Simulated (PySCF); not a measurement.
**Steps of a relaxation of [WO3(CH3)]−**

[WO3(CH3)]− (singlet). PySCF 2.14.0, RKS r2SCAN, W def2-SVP with ECP60, O def2-SVP, C def2-SVP, H def2-SVP; non-relativistic Hamiltonian with scalar-relativistic core potentials where named; density fitting; no spin-orbit coupling. Origin of the start: template. Columns: position (Å) and force (eV/Å). Energies are counted from the last step; some of the 26 steps are shown. Forces carry noise of the integration grid, about 0.01 to 0.03 eV/Å.

Run from Python with OMP_NUM_THREADS=2. Where DIIS fails, smearing, a level shift and second-order steps follow.
It took 2.7 min on 2 threads of AMD EPYC 9R45 96-Core Processor (Zen 5), with other jobs on the host, from the converged density of the start.

```xyz
8
step 0  E = 17.249 eV
W     0.0000    0.0315    0.0000    -3.68  -13.16   -0.04
O     1.5096    0.0315    0.0000    34.30   -2.34   -0.11
O     0.0000    1.5411    0.0000    -0.52   24.03    0.06
O    -1.5096    0.0315    0.0000   -29.98   -1.97   -0.09
C     0.0000   -2.0205    0.0000    -0.05   -5.54    0.72
H     0.0000   -2.3838   -1.0277     0.00   -0.28   -0.46
H     0.8900   -2.3838    0.5138     0.37   -0.36   -0.04
H    -0.8900   -2.3838    0.5138    -0.43   -0.38   -0.03
```

```xyz
8
step 8  E = 2.401 eV
W     0.0000    0.3934   -0.0379     0.00   -3.05    0.51
O     1.5415   -0.1325   -0.7278    -0.37    0.94   -0.87
O     0.0000    2.0229    0.6463     0.00   -0.38    0.36
O    -1.5415   -0.1325   -0.7278     0.37    0.94   -0.87
C     0.0000   -2.1741    0.3061     0.00    1.06    0.06
H     0.0000   -2.2119   -0.8026     0.00    0.08    0.41
H     0.9281   -2.6508    0.6717    -0.22    0.20    0.20
H    -0.9281   -2.6508    0.6717     0.22    0.20    0.20
```

```xyz
8
step 17  E = 0.048 eV
W     0.0000    0.0614   -0.2659     0.00    0.57    0.23
O     1.4673    0.2766   -1.2200    -0.22   -0.12    0.06
O     0.0000    1.1239    1.1429     0.00   -0.31   -0.19
O    -1.4673    0.2766   -1.2200     0.22   -0.12    0.06
C     0.0000   -2.0058    0.3585     0.00   -0.40   -0.14
H     0.0000   -2.5379   -0.6149     0.00   -0.11    0.08
H     0.8911   -2.3656    0.9097    -0.03    0.24   -0.05
H    -0.8911   -2.3656    0.9097     0.03    0.24   -0.05
```

Problem. Where does the relaxation end?

Solution. It converges at step 25 in C3v:
```xyz
8
step 25  E = 0
W     0.0000    0.0587   -0.2832
O     1.4622    0.3024   -1.2315
O     0.0000    1.0041    1.2017
O    -1.4622    0.3024   -1.2315
C     0.0000   -2.0176    0.3075
H     0.0000   -2.6722   -0.5819
H     0.8941   -2.2570    0.9094
H    -0.8941   -2.2570    0.9094
```

Problem. How did the contacts change?

Solution. 
```json
{"contact": "W1–O2 (O)", "start (Å)": "1.510", "end (Å)": "1.760"}
{"contact": "W1–O3 (O)", "start (Å)": "1.510", "end (Å)": "1.760"}
{"contact": "W1–O4 (O)", "start (Å)": "1.510", "end (Å)": "1.760"}
{"contact": "W1–C5 (CH3)", "start (Å)": "2.052", "end (Å)": "2.159"}
```


No frequency check is given that shows the relaxed geometry to be a minimum.
